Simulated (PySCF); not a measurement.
A GIAO shielding run with PySCF (density fitting, non-relativistic, gas phase) on `CC#C[C@H]1CN[SiH2]N1`, C₅H₁₀N₂Si:

```
$ OMP_NUM_THREADS=1 python probes_run.py task.json out

{"job": {"kind": "nmr", "xc": "PBE0", "basis": "pcSseg-1"}, "charge": 0, "multiplicity": 1}
C      3.355916     0.424313     0.227376
C      2.023602    -0.047623    -0.084350
C      0.928082    -0.469927    -0.327264
C     -0.429445    -0.880316    -0.659260
C     -1.239404    -1.178067     0.612091
N     -1.772973     0.089361     1.052986
Si    -2.000582     1.190494    -0.247589
N     -1.162000     0.167419    -1.350724
H      3.983617     0.391499    -0.663124
H      3.309670     1.450802     0.590277
H      3.803498    -0.202807     0.998227
H     -0.380813    -1.776550    -1.296291
H     -0.596262    -1.612980     1.385057
H     -2.034978    -1.899024     0.375374
H     -2.373376     0.024377     1.856675
H     -1.390053     2.462139     0.148253
H     -3.351154     1.359628    -0.793605
H     -0.682104     0.513580    -2.164940
```

Hardware: 1 thread of an Arm Neoverse N1, shared host. The job also computes population analyses, field gradients, ring-centre shieldings.

**Question.** How large is the calculation?

**Answer.** 68 electrons, 193 basis functions and 1012 auxiliary functions.

**Question.** How long does it take, and how much memory does it need?

**Answer.** 57 s of wall time, with 14 SCF cycles and 5 response iterations; peak memory 0.85 GiB. Times on a shared host scatter by some tens of per cent.
